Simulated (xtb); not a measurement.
xtb input (GFN1-xTB):

```bash
xtb mol.xyz --gfn 1 --sp --chrg 0 --uhf 1
```
mol.xyz:
```
7

F     -1.62769056    -0.22072589     0.95014149
C     -0.97621898    -0.13821909    -0.26574330
C      0.50420982    -0.17088168    -0.05112562
F      1.01849757     0.86743295     0.60231900
F      1.20596622    -0.42042628    -1.15907114
H     -1.27436054     0.80143614    -0.74783434
H     -1.26454338    -0.98335869    -0.89145628
```

Output:

```
           -------------------------------------------------
          |                Calculation Setup                |
           -------------------------------------------------

           -------------------------------------------------
          |                 G F N 1 - x T B                 |
           -------------------------------------------------

        Reference                      10.1021/acs.jctc.7b00118
      * Hamiltonian:
        H0-scaling (s, p, d)           1.850000    2.250000    2.000000
        zeta-weighting                 0.000000
      * Dispersion:
        s8                             2.400000
        a1                             0.630000
        a2                             5.000000
        s9                             0.000000
      * Repulsion:
        kExp                           1.500000
        rExp                           1.000000
      * Coulomb:
        alpha                          2.000000
        third order                    atomic
        anisotropic                    false
      * Halogen bond correction:
        rad-scale                      1.300000
        damping                        0.440000

          ...................................................
          :                      SETUP                      :
          :.................................................:
          :  # basis functions                  24          :
          :  # atomic orbitals                  24          :
          :  # shells                           14          :
          :  # electrons                        31          :
          :  # halogen bonds                     0          :
          :  max. iterations                   250          :
          :  Hamiltonian                  GFN1-xTB          :
          :  restarted?                      false          :
          :  GBSA solvation                  false          :
          :  PC potential                    false          :
          :  electronic temp.          300.0000000     K    :
          :  accuracy                    1.0000000          :
          :  -> integral cutoff          0.2500000E+02      :
          :  -> integral neglect         0.1000000E-07      :
          :  -> SCF convergence          0.1000000E-05 Eh   :
          :  -> wf. convergence          0.2000000E-04 e    :
          :  Broyden damping             0.4000000          :
          :  net charge                          0          :
          :  unpaired electrons                  1          :
          ...................................................

 iter      E             dE          RMSdq      gap      omega  full diag
   1    -20.6876309 -0.206876E+02  0.661E+00    5.08       0.0  T
   2    -20.7214777 -0.338468E-01  0.400E+00    6.18       1.0  T
   3    -20.7217029 -0.225280E-03  0.978E-01    6.38       1.0  T
   4    -20.7220511 -0.348166E-03  0.691E-02    6.49       1.0  T
   5    -20.7220765 -0.254209E-04  0.205E-02    6.42       1.8  T
   6    -20.7220782 -0.163855E-05  0.149E-03    6.40      25.3  T
   7    -20.7220782 -0.141708E-07  0.471E-04    6.40      80.2  T
   8    -20.7220782 -0.157129E-08  0.986E-05    6.40     383.2  T
   9    -20.7220782 -0.511307E-10  0.365E-05    6.40    1036.1  T

   *** convergence criteria satisfied after 9 iterations ***

         #    Occupation            Energy/Eh            Energy/eV
      -------------------------------------------------------------
         1        2.0000           -0.9035488             -24.5868
       ...           ...                  ...                  ...
        10        2.0000           -0.6013993             -16.3649
        11        2.0000           -0.5825505             -15.8520
        12        2.0000           -0.5748053             -15.6412
        13        2.0000           -0.5711851             -15.5427
        14        2.0000           -0.5268966             -14.3376
        15        2.0000           -0.5199961             -14.1498
        16        1.0000           -0.3909605             -10.6386 (HOMO)
        17                         -0.1555971              -4.2340 (LUMO)
        18                         -0.1142618              -3.1092
        19                         -0.0921350              -2.5071
        20                         -0.0064282              -0.1749
        21                          0.0596911               1.6243
       ...                                ...                  ...
        24                          0.3083858               8.3916
      -------------------------------------------------------------
                  HL-Gap            0.2353634 Eh            6.4046 eV
             Fermi-level           -0.3643786 Eh           -9.9152 eV

 SCC (total)                   0 d,  0 h,  0 min,  0.004 sec
 SCC setup                      ...        0 min,  0.000 sec (  1.934%)
 Dispersion                     ...        0 min,  0.000 sec (  1.024%)
 classical contributions        ...        0 min,  0.000 sec (  0.296%)
 integral evaluation            ...        0 min,  0.001 sec ( 21.823%)
 iterations                     ...        0 min,  0.001 sec ( 38.295%)
 molecular gradient             ...        0 min,  0.001 sec ( 34.409%)
 printout                       ...        0 min,  0.000 sec (  2.080%)

         :::::::::::::::::::::::::::::::::::::::::::::::::::::
         ::                     SUMMARY                     ::
         :::::::::::::::::::::::::::::::::::::::::::::::::::::
         :: total energy             -20.650642556919 Eh    ::
         :: gradient norm              0.019924214249 Eh/a0 ::
         :: HOMO-LUMO gap              6.404565252976 eV    ::
         ::.................................................::
         :: SCC energy               -20.722078184632 Eh    ::
         :: -> electrostatic           0.049391222048 Eh    ::
         :: repulsion energy           0.072764847912 Eh    ::
         :: dispersion energy         -0.001329220199 Eh    ::
         :: halogen bond corr.         0.000000000000 Eh    ::
         :: add. restraining           0.000000000000 Eh    ::
         :: total charge               0.000000000000 e     ::
         :::::::::::::::::::::::::::::::::::::::::::::::::::::

           -------------------------------------------------
          |                Property Printout                |
           -------------------------------------------------

    * Orbital Energies and Occupations

         #    Occupation            Energy/Eh            Energy/eV
      -------------------------------------------------------------
         1        2.0000           -0.9035488             -24.5868
       ...           ...                  ...                  ...
         4        2.0000           -0.7111066             -19.3502
         5        2.0000           -0.6729165             -18.3110
         6        2.0000           -0.6403155             -17.4239
         7        2.0000           -0.6344677             -17.2647
         8        2.0000           -0.6320456             -17.1988
         9        2.0000           -0.6062415             -16.4967
        10        2.0000           -0.6013993             -16.3649
        11        2.0000           -0.5825505             -15.8520
        12        2.0000           -0.5748053             -15.6412
        13        2.0000           -0.5711851             -15.5427
        14        2.0000           -0.5268966             -14.3376
        15        2.0000           -0.5199961             -14.1498
        16        1.0000           -0.3909605             -10.6386 (HOMO)
        17                         -0.1555971              -4.2340 (LUMO)
        18                         -0.1142618              -3.1092
Note: The following floating-point exceptions are signalling: IEEE_DENORMAL
normal termination of xtb
        19                         -0.0921350              -2.5071
        20                         -0.0064282              -0.1749
        21                          0.0596911               1.6243
        22                          0.1258154               3.4236
        23                          0.2442537               6.6465
        24                          0.3083858               8.3916
      -------------------------------------------------------------
                  HL-Gap            0.2353634 Eh            6.4046 eV
             Fermi-level           -0.3643786 Eh           -9.9152 eV

  Mulliken/CM5 charges         n(s)   n(p)   n(d)
     1F    -0.26825 -0.29570   1.828  5.440  0.000
     2C     0.19437  0.11946   1.027  2.778  0.000
     3C     0.37605  0.40851   1.091  2.533  0.000
     4F    -0.20785 -0.22956   1.822  5.385  0.000
     5F    -0.22121 -0.24353   1.825  5.396  0.000
     6H     0.07108  0.12769   0.929  0.000  0.000
     7H     0.05581  0.11313   0.944  0.000  0.000

Wiberg/Mayer (AO) data.
largest (>0.10) Wiberg bond orders for each atom

 ---------------------------------------------------------------------------
     #   Z sym  total        # sym  WBO       # sym  WBO       # sym  WBO
 ---------------------------------------------------------------------------
     1   9 F    1.006 --     2 C    0.920
     2   6 C    3.885 --     3 C    1.010     7 H    0.968     6 H    0.939
                             1 F    0.920
     3   6 C    3.156 --     4 F    1.050     5 F    1.032     2 C    1.010
     4   9 F    1.152 --     3 C    1.050
     5   9 F    1.136 --     3 C    1.032
     6   1 H    1.009 --     2 C    0.939
     7   1 H    1.021 --     2 C    0.968
 ---------------------------------------------------------------------------

Topologies differ in total number of bonds
Writing topology from bond orders to xtbtopo.mol

 dipole moment from electron density (au)
     X       Y       Z
  -0.3811  -0.0736  -0.7414  total (Debye):    2.127

           -------------------------------------------------
          | TOTAL ENERGY              -20.650642556919 Eh   |
          | GRADIENT NORM               0.019924214249 Eh/α |
          | HOMO-LUMO GAP               6.404565252976 eV   |
           -------------------------------------------------

------------------------------------------------------------------------
------------------------------------------------------------------------
 total:
 SCF:
```
